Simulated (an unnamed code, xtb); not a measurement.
# Ranking isomers of CH10GeSi2

4 gas-phase structures of CH10GeSi2, from a drawn sample of its isomers (lower ones may exist). Each was relaxed with GFN2-xTB; where two conformers were screened, the lower at r2SCAN-D4/def2-SVP is listed:

A. `[CH3][GeH2][SiH2][SiH3]`, a singlet
B. `[CH3][GeH]([SiH3])[SiH3]`, a singlet
C. `C[Si@@H]([SiH3])[GeH3]`, a singlet
D. `C[SiH2][GeH2][SiH3]`, a singlet

Task: Estimate their order in r2SCAN-D4/def2-SVP energy at these geometries, lowest first.

Result: Calculated order at r2SCAN-D4/def2-SVP: D (0.000), B (0.149), C (0.175), A (0.260) eV. Less than 1 kcal/mol parts B and C, so the order within that pair means little.

Energies above the lowest of each column, in eV; the last columns are at PBE0-D3(BJ)/def2-SVP geometries:

```json
{"structure": "D", "GFN2-xTB": "0.045", "HF/STO-3G": "0.000", "r2SCAN-D4/def2-SVP": "0.000", "PBE0-D3(BJ)/def2-SVP": "0.000", "CCSD(T)/def2-SVP + ΔMP2/def2-TZVPP": "0.000"}
{"structure": "B", "GFN2-xTB": "0.000", "HF/STO-3G": "0.134", "r2SCAN-D4/def2-SVP": "0.149", "PBE0-D3(BJ)/def2-SVP": "0.150", "CCSD(T)/def2-SVP + ΔMP2/def2-TZVPP": "0.107"}
{"structure": "C", "GFN2-xTB": "0.621", "HF/STO-3G": "0.149", "r2SCAN-D4/def2-SVP": "0.175", "PBE0-D3(BJ)/def2-SVP": "0.120", "CCSD(T)/def2-SVP + ΔMP2/def2-TZVPP": "0.178"}
{"structure": "A", "GFN2-xTB": "0.546", "HF/STO-3G": "0.233", "r2SCAN-D4/def2-SVP": "0.260", "PBE0-D3(BJ)/def2-SVP": "0.234", "CCSD(T)/def2-SVP + ΔMP2/def2-TZVPP": "0.246"}
```

CCSD(T)/def2-SVP + ΔMP2/def2-TZVPP puts D lowest; GFN2-xTB picks B. Flexible structures stand in one conformer each, not always the lowest. ΔMP2 is the change of the MP2 energy from the smaller to the larger basis.

Over these structures GFN2-xTB departs from r2SCAN-D4/def2-SVP by 0.209 eV on average once a common shift is removed. The r2SCAN-D4/def2-SVP energy: about 3.5 s on a shared host (unnamed code, xtb 6.7.1).
